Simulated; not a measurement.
Reactions of `F[SiH2]O[SiH3]`.

Gas-phase electronic energies from the program, PBE0-D4/def2-TZVP geometries. CBS: MP2 limit from def2 TZ/QZ plus the TZ coupled-cluster correction, frozen cores. This one scheme is used for every species. Functionals use def2-TZVPP. Elements past krypton have def2 core potentials. For Br, Sn outer-core shells are correlated without core-valence functions, which leaves a few kJ/mol of doubt a bond. Scalar relativity is left out up to krypton. Each species was taken in one conformer, which may not be the lowest.

| reaction | r2SCAN-D4 (kJ/mol) | B2PLYP (kJ/mol) | CCSD(T)/CBS(def2) (kJ/mol) |
| --- | --- | --- | --- |
| `F[SiH2]O[SiH3]` + `C=N` → `C=N[SiH2]F` + `O[SiH3]` | 74 | 77 | 79 |
| `F[SiH2]O[SiH3]` + `BB(N)O` → `NB(O)[SiH2]F` + `BO[SiH3]` | -25 | -22 | -18 |
| `F[SiH2]O[SiH3]` + `BN(C)C` → `BN(C)[SiH2]F` + `CO[SiH3]` | 109 | 111 | 111 |
| `F[SiH2]O[SiH3]` + `O[SiH](O)F` → `O[SiH](F)O[SiH2]F` + `O[SiH3]` | 3 | 3 | 3 |
| `F[SiH2]O[SiH3]` + HBr → `[SiH3]O[SiH2]Br` + H–F | 51 | 57 | 46 |
| `F[SiH2]O[SiH3]` + `N=[CH][SnH3]` → `[SiH3]/N=[CH]\[SnH3]` + `O[SiH2]F` | 63 | 70 | 69 |

Largest T1 diagnostic: 0.015, for `[SiH3]/N=[CH]\[SnH3]`.

Wall times of runs on species here: PBE0-D4/def2-TZVP vibrational analysis (15 runs), 1.2 s to 5 min each. They ran on 2 to 4 threads of various AMD EPYC, Arm Neoverse and Intel Xeon processors (where recorded), plus one NVIDIA H100 GPU for one of the runs. Some shared hosts and GPUs; development build.
